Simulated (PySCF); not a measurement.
Compound: C3H10FSi2 (doublet state).
Cartesian coordinates in Å at the GFN2-xTB level; atoms count from 1:
```
atom  x, y, z in Å
F1    -2.097   -1.303   -1.054
C2    -0.752   -1.073   -0.877
C3    -0.482   -0.537    0.515
Si4   -1.553    1.063    0.822
C5     0.912   -0.181    0.749
Si6    2.150    0.293   -0.537
H7    -0.448   -0.360   -1.648
H8    -0.248   -2.031   -1.046
H9    -0.834   -1.271    1.248
H10   -1.114    2.061   -0.152
H11   -1.271    1.486    2.193
H12   -2.965    0.731    0.659
H13    1.196   -0.136    1.791
H14    1.721    1.464   -1.322
H15    3.405    0.604    0.146
H16    2.372   -0.799   -1.499
```

The hyperfine couplings belong to this conformer and change with its torsions.

The species is `FC[C@H]([SiH3])[CH][SiH3]` [radical].

Computed with UKS B3LYP, pcH-1 on C F H Si, non-relativistic, mean-field spin-orbit, GIAO (PySCF 2.14.0). The structure is a single GFN2-xTB conformer in the gas phase; no vibrational or solvent corrections. The geometry wasn't refined by DFT: couplings that depend on bond lengths, twists or pyramidal angles can differ widely from those at the functional's own minimum. The SCF solution wasn't tested for stability.

(1) Give the principal g shifts and their parts.

(2) What are the electron Larmor frequencies g μB B/h along the three axes at 1200 mT?

(3) What effective moment and Curie constant follow for a powder?

(4) In a frozen sample, at which fields do the three g values resonate at 9.5, 34, 94 and 263 GHz (hyperfine left aside), and which band first spreads them over more than twice a line width of 0.3 mT?

Answers

(1) 
```tsv
Δg (ppm)	1	2	3
relativistic mass correction	-134	-134	-134
gauge correction	2	24	14
orbital Zeeman/spin–orbit	-168	429	727
total	-301	318	606
```

So g = 2.00202, 2.00264, 2.00293 and g_iso = 2.00253; the tensor is rhombic: the two nearest values differ by 32 % of g3 − g1. Axes: g3 points within 8° of the C5–H13 bond.

(2) 33.6249, 33.6353, 33.6401 GHz for g1, g2 and g3, a range of 15.2 MHz.

(3) With the mean of g² = 4.0101 and S(S+1) = 0.75: μ_eff = √(⟨g²⟩S(S+1)) = 1.734 μB and χT = 0.12505·⟨g²⟩·S(S+1) = 0.376 cm³ K/mol (cgs; spin-Hamiltonian part alone).

(4) 
```tsv
band	GHz	B(g3) mT	B(g2) mT	B(g1) mT	spread mT
X	9.5	338.88	338.93	339.03	0.15
Q	34.0	1212.84	1213.01	1213.39	0.55
W	94.0	3353.14	3353.62	3354.66	1.52
J	263.0	9381.65	9383.00	9385.90	4.25
```

The spread grows in proportion to the frequency. W band is the first where it exceeds 0.6 mT.

Largest spin populations (Mulliken): C5 (+0.93) and Si4 (+0.07). C5 is the only atom above +0.15. The angles at C5 add up to 359.9°, so it is planar; its axial dipolar tensor and the negative coupling of its proton fit spin in a p orbital normal to that plane.

The HOMO–LUMO gaps are 6.02 eV among the α and 6.17 eV among the β orbitals.

Hardware: an Arm Neoverse V2 with one thread, shared host with 96 logical CPUs at a one-minute load of 64. Cost: 81 s of wall time (grids of density and orbitals included), 0.96 GiB resident at most.
